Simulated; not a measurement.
A set of 12 reactions (ligand exchange), with CCSD(T)/CBS values in kJ/mol:

```csv
reaction,ΔE
`C[CH2][Sn][Br]` + HBr → `[Br][Sn][Br]` + `CC`,-180.8
`[CH3][SnH]([CH3])[SiH3]` + `S[CH2][GeH3]` → `[SiH3]S[CH2][GeH3]` + `[CH3][SnH2][CH3]`,-26.1
`C[CH2][Sn][Br]` + HCl → `C[CH2][Sn][Cl]` + HBr,17.1
`CO[SiH](O)[SiH3]` + HBr → `CO[SiH](O)Br` + SiH₄,-121.8
`[GeH3][TeH]` + `BS` → `B[S][GeH3]` + H₂Te,25.4
`[SiH3][AlH][SH]` + `NC[SiH3]` → `[SiH3]C[NH][AlH][SH]` + SiH₄,-85.8
`F[SiH2][GeH]([F])[Cl]` + `CO[SiH2]S` → `CO[SiH2]S[SiH2]F` + `[F][GeH2][Cl]`,-72.0
`[CH3][SnH2][CH2][AlH2]` + `CCNC` → `CC[N](C)[AlH2]` + `[CH3][SnH2][CH3]`,-76.1
`[F][Cd][SH]` + H–F → `[F][Cd][F]` + H₂S,70.5
`[NH2][Y]([NH2])[Cl]` + HCl → `[NH2][Y]([Cl])[Cl]` + NH₃,-135.6
`[NH]=[V]([Cl])([Cl])[Cl]` + NH₃ → `[NH]=[V]([NH2])([Cl])[Cl]` + HCl,39.4
`CO[Si@H](F)C#C[Si@@H](F)OC` + CH₃NH₂ → `CN[SiH](F)OC` + `C#C[SiH](F)OC`,-32.0
```

Computed with an electronic-structure code on PBE0-D4/def2-TZVP structures; ΔE is electronic, products minus reactants. CCSD(T)/CBS adds triple-zeta CCSD(T) − MP2 to the extrapolated MP2 energy (def2 sets, frozen cores). This one scheme is used for every species. DFT in def2-TZVPP. B3LYP here is the variant with VWN-RPA as its local correlation; programs differ in this. Elements past krypton have def2 core potentials. For Br, Cd, Ge, Sn, Te, V, Y outer-core shells are correlated without core-valence functions, which leaves a few kJ/mol of doubt a bond. Scalar relativity is left out up to krypton. Each species was taken in one conformer, which may not be the lowest.

Question: Give the mean, mean absolute and largest difference (level minus CCSD(T)/CBS, kJ/mol) for: PBE-D4, PBE0-D4, B3LYP-D4, ωB97X-V, PBE, r2SCAN, B3LYP, HF/def2-TZVPP, MP2/def2-TZVPP, SCS-MP2/def2-TZVPP, CCSD/def2-TZVPP, CCSD(T)/def2-TZVPP, MP2/def2-QZVPP, HF/CBS(def2). (An estimate is asked.)

Answer: Computed: 
| level | mean | mean absolute | largest |
| --- | --- | --- | --- |
| PBE-D4 | 4.4 | 6.9 | 17.4 |
| PBE0-D4 | 2.9 | 4.3 | 14.4 |
| B3LYP-D4 | -1.3 | 4.2 | -11.0 |
| ωB97X-V | -1.9 | 3.2 | -13.3 |
| PBE | 5.0 | 8.7 | 20.5 |
| r2SCAN | -1.0 | 4.2 | -12.8 |
| B3LYP | -0.1 | 6.0 | -17.7 |
| HF/def2-TZVPP | -5.9 | 7.5 | -22.5 |
| MP2/def2-TZVPP | -0.1 | 6.3 | 18.9 |
| SCS-MP2/def2-TZVPP | -1.2 | 5.1 | 14.5 |
| CCSD/def2-TZVPP | -0.2 | 2.7 | 7.0 |
| CCSD(T)/def2-TZVPP | 0.2 | 3.1 | 9.2 |
| MP2/def2-QZVPP | -0.4 | 5.8 | 20.6 |
| HF/CBS(def2) | -6.4 | 8.3 | -23.0 |

The largest T1 diagnostic in the set is 0.030, for `[NH]=[V]([NH2])([Cl])[Cl]` (customary mark 0.02).

CCSD(T)/CBS is a level of theory with its own doubt, and the functionals carry their triple-zeta basis error, so these figures describe this set and don't rank the functionals.

Wall times of runs on species here (2 to 18 atoms): PBE-D4/def2-TZVPP single point (40 runs), 0.2 to 20 s each on 2 to 4 threads, plus one NVIDIA H100 GPU for 4 of the runs; wB97X-V/def2-TZVPP single point (40 runs), 0.4 to 20 s each on 2 to 4 threads, plus one NVIDIA H100 GPU for 4 of the runs; MP2/def2-QZVPP single point (29 runs), 3.4 to 89 s each on 2 to 4 threads, plus one NVIDIA H100 GPU for 5 of the runs; PBE0-D4/def2-TZVP vibrational analysis (31 runs), 1.2 s to 4.1 min each on 2 to 4 threads, plus one NVIDIA H100 GPU for one of the runs. They ran on various AMD EPYC, Arm Neoverse and Intel Xeon processors (where recorded). Some hosts and some GPUs were shared, and the program was a development build.
